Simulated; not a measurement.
Isomers of C$_{4}$H$_{8}$BN, relaxed with PBE0-D4/def2-TZVP; electronic energies, one conformer each and not always the lowest. Functionals use def2-TZVPP; CBS adds triple-zeta CCSD(T) − MP2 to the MP2 limit of def2-TZVPP and def2-QZVPP.

Order them by energy at frozen-core CCSD(T)/CBS, lowest first. (An estimate is asked.)
A. `C=C=NB(C)C`
B. `BCC=C=NC`
C. `BCC1CC=N1`
D. `B/C(=C\C)N=C`

A (0.0 kJ/mol), D (191.6 kJ/mol), C (221.1 kJ/mol), B (238.6 kJ/mol).

How do B3LYP, HF/CBS(def2), B2PLYP, B3LYP-D4 place them (kJ/mol, against `C=C=NB(C)C`)? (Estimate.)

The program gave:
| isomer | B3LYP | HF/CBS(def2) | B2PLYP | B3LYP-D4 |
| --- | --- | --- | --- | --- |
| `BCC=C=NC` | 245.6 | 228.0 | 243.9 | 246.3 |
| `B/C(=C\C)N=C` | 212.3 | 191.2 | 206.5 | 206.9 |
| `BCC1CC=N1` | 264.4 | 230.4 | 249.4 | 259.0 |

B3LYP here is the variant with VWN-RPA as its local correlation; programs differ in this.

Wall times of runs on species here: CCSD(T)/def2-TZVPP single point (4 runs), 6.2 to 19 min each. They ran on 4 threads of various Arm Neoverse and Intel Xeon processors. Shared hosts; development build.
